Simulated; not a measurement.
U XXVII, 66 electrons, occupied as [Kr] 4d10 4f14 5s2 5p4. All-electron calculation, scalar-relativistic Kohn-Sham, PBE, spin-polarised, spherical densities, finite nucleus; open shells are filled with parallel spins first (spin-orbit coupling, left out, can overturn this in heavy ions); Fermi nuclear charge, rms radius 5.8571 fm. Program: a radial shooting solver on a logarithmic mesh with Libxc functionals.

Unscreened Slater integrals over Kohn-Sham orbitals (hartree). They are taken over the spin-up orbitals.

| integral | value |
|---|---|
| F0(5p,5p) | 1.3143 |
| F2(5p,5p) | 0.71008 |
| F0(5p,5s) | 1.3667 |
| G1(5p,5s) | 0.91364 |
| F0(5p,4f) | 1.6021 |
| F2(5p,4f) | 0.53026 |
| G2(5p,4f) | 0.16470 |
| G4(5p,4f) | 0.15382 |
| F0(5s,5s) | 1.4297 |
| F0(5s,4f) | 1.7127 |
| G3(5s,4f) | 0.20230 |
| F0(4f,4f) | 2.6268 |
| F2(4f,4f) | 1.3638 |
| F4(4f,4f) | 0.88284 |
| F6(4f,4f) | 0.64355 |

Derived for the open shells (J is the average intra-shell exchange parameter used in DFT+U). 5p: J = F2/5 = 0.1420 hartree.

Run time: the calculation behind this took 0.27 s of wall time on one thread (processor not recorded).
